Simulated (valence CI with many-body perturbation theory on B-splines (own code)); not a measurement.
E1 transitions of Ra74+

Level of theory: valence CI with perturbative core correlation (CI+MBPT): four valence electrons over a frozen Dirac-Fock core [Ne], a basis of 11 s, 11 p, 9 d, 7 f, 5 g, 2 h, 1 i functions for each j, with the one-electron correlation potential Σ1, the two-electron term Σ2, the three-electron term Σ3, Breit, model QED; selected CI, second order for the rest (own B-spline code, finite nucleus).

No measured spectrum was set against this ion. As an estimate, large intervals hold to a few tenths of a per cent, small ones and those within an open d or f shell to about a per cent.

Lines 151 to 200 of 268 in falling wavelength, among levels below 2489.0 eV, chosen from the strongest by gf and those to the six lowest levels. Wavelengths and rates use the calculated energies. Electric multipoles are in the length gauge, E1 and E2 with the static RPA response of the core. Weak lines are less certain than strong ones. Lines between different terms over intervals too small for the method are left out, as are lines whose strength nearly cancels. The highest levels of a list are the least certain.

Levels are named by their leading jj configuration (3d3/2^4 stands for four electrons in 3d with j = 3/2), which in mixed levels can hold well under half, so a name can repeat and another be missing. Letters in brackets count levels of one name in rising energy.

| λ vac (Å) | Upper | Lower | A (s⁻¹) | log gf | Branch % |
| --- | --- | --- | --- | --- | --- |
| 11.39 | (3s 3p1/2 3p3/2 3d5/2) J=3 [d] | (3s^2 3p1/2 3d5/2) J=3 | 4.48e+12 | -0.21 | 57.3 |
| 11.39 | (3s 3p1/2 3p3/2 3d5/2) J=2 [c] | (3s^2 3p1/2 3d5/2) J=3 | 5.59e+11 | -1.27 | 15.3 |
| 11.38 | (3s 3p1/2 3p3/2 3d3/2) J=1 [b] | (3s^2 3p1/2 3d3/2) J=2 | 1.26e+12 | -1.13 | 11.1 |
| 11.38 | (3s 3p1/2 3p3/2^2) J=1 [a] | (3s^2 3p1/2 3p3/2) J=1 | 4.41e+12 | -0.59 | 98.4 |
| 11.37 | (3s 3p1/2 3p3/2 3d3/2) J=2 [b] | (3s 3p1/2^2 3p3/2) J=1 | 3.89e+11 | -1.42 | 6.9 |
| 11.37 | (3s 3p1/2 3p3/2 3d5/2) J=1 [c] | (3s^2 3p1/2 3d5/2) J=2 | 1.60e+12 | -1.03 | 63.7 |
| 11.36 | (3s 3p1/2 3p3/2 3d5/2) J=3 [d] | (3s^2 3p1/2 3d5/2) J=2 | 2.29e+12 | -0.51 | 29.2 |
| 11.36 | (3s 3p1/2 3p3/2 3d5/2) J=2 [c] | (3s^2 3p1/2 3d5/2) J=2 | 1.86e+12 | -0.75 | 51.0 |
| 11.35 | (3p1/2^2 3p3/2 3d3/2) J=1 | (3s 3p1/2^2 3d3/2) J=1 | 2.34e+12 | -0.87 | 59.2 |
| 11.35 | (3s 3p1/2 3d3/2^2) J=2 | (3s 3p1/2^2 3d3/2) J=1 | 4.82e+12 | -0.33 | 96.2 |
| 11.34 | (3s 3p1/2 3p3/2 3d3/2) J=3 [c] | (3s^2 3p1/2 3d3/2) J=2 | 1.04e+13 | 0.15 | 87.0 |
| 11.33 | (3s 3p1/2 3p3/2^2) J=1 [b] | (3s^2 3p1/2 3p3/2) J=2 | 1.18e+13 | -0.17 | 77.4 |
| 11.32 | (3s 3p1/2 3p3/2 3d3/2) J=1 [c] | (3s^2 3p1/2 3d3/2) J=2 | 1.23e+13 | -0.15 | 90.6 |
| 11.32 | (3s 3p1/2 3p3/2 3d3/2) J=2 [c] | (3s^2 3p1/2 3d3/2) J=2 | 1.51e+12 | -0.84 | 8.6 |
| 11.30 | (3p1/2^2 3p3/2^2) J=2 | (3s 3p1/2^2 3p3/2) J=2 | 1.29e+12 | -0.91 | 26.7 |
| 11.26 | (3s 3p1/2 3p3/2 3d5/2) J=2 [d] | (3s^2 3p1/2 3d5/2) J=3 | 9.74e+12 | -0.03 | 72.9 |
| 11.25 | (3s 3p1/2 3d3/2^2) J=3 | (3s 3p1/2^2 3d3/2) J=2 | 8.41e+12 | 0.05 | 98.6 |
| 11.24 | (3s 3p1/2 3p3/2 3d5/2) J=2 [d] | (3s^2 3p1/2 3d5/2) J=2 | 2.40e+12 | -0.64 | 18.0 |
| 11.21 | (3s 3p1/2 3p3/2^2) J=1 [b] | (3s^2 3p1/2 3p3/2) J=1 | 3.37e+12 | -0.72 | 22.2 |
| 11.21 | (3s 3p1/2 3p3/2 3d3/2) J=1 [b] | (3s 3p1/2^2 3p3/2) J=1 | 4.65e+11 | -1.58 | 4.1 |
| 11.15 | (3s 3p1/2 3p3/2 3d3/2) J=1 [c] | (3s 3p1/2^2 3p3/2) J=1 | 2.15e+11 | -1.92 | 1.6 |
| 11.15 | (3s 3p1/2 3p3/2 3d3/2) J=2 [c] | (3s 3p1/2^2 3p3/2) J=1 | 6.64e+11 | -1.21 | 3.8 |
| 11.07 | (3s^2 3d3/2^2) J=2 | (3s^2 3p1/2 3d3/2) J=1 | 2.23e+13 | 0.31 | 68.4 |
| 11.06 | (3s 3p1/2 3p3/2 3d3/2) J=2 [b] | (3s 3p1/2^2 3p3/2) J=2 | 1.34e+12 | -0.91 | 24.0 |
| 11.00 | (3s 3p1/2 3p3/2 3d3/2) J=2 [d] | (3s^2 3p1/2 3d3/2) J=2 | 6.16e+12 | -0.25 | 28.1 |
| 10.97 | (3s 3p1/2 3p3/2 3d3/2) J=1 [d] | (3s^2 3p1/2 3d3/2) J=2 | 3.04e+11 | -1.78 | 1.3 |
| 10.96 | (3s^2 3p3/2 3d3/2) J=3 | (3s^2 3p1/2 3p3/2) J=2 | 9.84e+12 | 0.09 | 100.0 |
| 10.96 | (3s 3p1/2 3p3/2 3d3/2) J=3 [b] | (3s 3p1/2^2 3p3/2) J=2 | 8.84e+12 | 0.05 | 82.4 |
| 10.91 | (3s^2 3d3/2 3d5/2) J=3 | (3s^2 3p1/2 3d5/2) J=3 | 1.21e+13 | 0.18 | 62.5 |
| 10.90 | (3s 3p1/2 3p3/2 3d3/2) J=1 [b] | (3s 3p1/2^2 3p3/2) J=2 | 9.61e+12 | -0.29 | 84.0 |
| 10.88 | (3s^2 3d3/2 3d5/2) J=3 | (3s^2 3p1/2 3d5/2) J=2 | 6.52e+12 | -0.09 | 33.8 |
| 10.88 | (3s 3p1/2 3d3/2^2) J=1 [a] | (3s 3p1/2^2 3d3/2) J=2 | 5.61e+12 | -0.53 | 33.8 |
| 10.86 | (3s 3p1/2 3p3/2 3d3/2) J=3 [c] | (3s 3p1/2^2 3p3/2) J=2 | 1.48e+12 | -0.74 | 12.4 |
| 10.86 | (3s^2 3p3/2 3d3/2) J=1 | (3s^2 3p1/2 3p3/2) J=2 | 1.45e+12 | -1.11 | 7.5 |
| 10.85 | (3s^2 3p3/2 3d3/2) J=2 | (3s^2 3p1/2 3p3/2) J=2 | 1.77e+13 | 0.19 | 73.1 |
| 10.85 | (3s 3p1/2 3p3/2 3d3/2) J=1 [c] | (3s 3p1/2^2 3p3/2) J=2 | 9.49e+11 | -1.30 | 7.0 |
| 10.85 | (3s 3p1/2 3p3/2 3d3/2) J=2 [c] | (3s 3p1/2^2 3p3/2) J=2 | 1.47e+13 | 0.11 | 84.7 |
| 10.84 | (3s 3p1/2 3p3/2 3d3/2) J=2 [d] | (3s 3p1/2^2 3p3/2) J=1 | 5.75e+12 | -0.30 | 26.2 |
| 10.81 | (3s 3p1/2 3p3/2 3d3/2) J=1 [d] | (3s 3p1/2^2 3p3/2) J=1 | 2.10e+13 | 0.04 | 87.2 |
| 10.80 | (3s 3p1/2 3d3/2^2) J=0 | (3s 3p1/2^2 3d3/2) J=1 | 1.63e+13 | -0.54 | 99.5 |
| 10.80 | (3s^2 3d3/2 3d5/2) J=4 | (3s^2 3p1/2 3d5/2) J=3 | 1.46e+13 | 0.36 | 95.0 |
| 10.79 | (3s 3p1/2 3d3/2^2) J=1 [b] | (3s 3p1/2^2 3d3/2) J=2 | 4.61e+12 | -0.62 | 31.9 |
| 10.79 | (3s^2 3d3/2 3d5/2) J=2 | (3s^2 3p1/2 3d5/2) J=3 | 4.42e+12 | -0.41 | 22.3 |
| 10.78 | (3s 3p1/2 3d3/2^2) J=1 [a] | (3s 3p1/2^2 3d3/2) J=1 | 1.09e+13 | -0.24 | 65.8 |
| 10.77 | (3s 3p1/2 3p3/2 3d3/2) J=0 [b] | (3s 3p1/2^2 3p3/2) J=1 | 1.35e+13 | -0.63 | 72.3 |
| 10.77 | (3s^2 3d3/2^2) J=0 | (3s^2 3p1/2 3d3/2) J=1 | 3.56e+13 | -0.21 | 99.3 |
| 10.76 | (3s^2 3d3/2 3d5/2) J=2 | (3s^2 3p1/2 3d5/2) J=2 | 1.45e+13 | 0.10 | 73.2 |
| 10.76 | (3s^2 3p3/2 3d3/2) J=1 | (3s^2 3p1/2 3p3/2) J=1 | 1.80e+13 | -0.03 | 92.5 |
| 10.75 | (3s^2 3p3/2 3d3/2) J=0 | (3s^2 3p1/2 3p3/2) J=1 | 1.55e+13 | -0.57 | 100.0 |
| 10.75 | (3s^2 3p3/2 3d3/2) J=2 | (3s^2 3p1/2 3p3/2) J=1 | 6.54e+12 | -0.25 | 26.9 |

Run time: the calculation behind this took 3 min on one thread of Arm Neoverse V2. The host was shared with other jobs, which can slow a run.
